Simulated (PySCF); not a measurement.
# Electron correlation in Po⁵¹⁺ (polonium, charge +51)

[Ar] 3d10 4s2 4p3, high-spin 4S determinant. Calculation: PySCF 2.14, in an even-tempered Gaussian basis (17 s from 6.9 bohr⁻², ratio 2.5; 11 p from 9 bohr⁻², ratio 2.5; 8 d from 16 bohr⁻², ratio 2.5; 4 f from 43 bohr⁻², ratio 2.7; 4 g from 65 bohr⁻², ratio 2.7); the non-relativistic Hamiltonian (point nucleus). Frozen: [Ne]; 23 electrons correlated; the 31 highest virtual orbitals of each spin left out.

MP2 pair energies summed by pair of shells (mhartree):

```csv
pair,energy,share (%)
3d-3d,-406.73,36.7
3p-3d,-205.32,18.5
4s-4p,-112.68,10.2
3d-4p,-94.48,8.5
3d-4s,-56.51,5.1
3p-3p,-54.47,4.9
3s-3d,-41.72,3.8
4p-4p,-39.23,3.5
3p-4p,-27.38,2.5
3s-3p,-24.51,2.2
3p-4s,-20.06,1.8
4s-4s,-11.60,1.0
3s-4p,-5.82,0.5
3s-3s,-4.22,0.4
3s-4s,-3.71,0.3
```

Total MP2 correlation energy: -1108.5 mhartree.

At this charge a non-relativistic calculation is a model, useful for the Z dependence of the correlation energy.

Spin-orbit coupling is strong in this species, so the high-spin LS determinant is a model state.
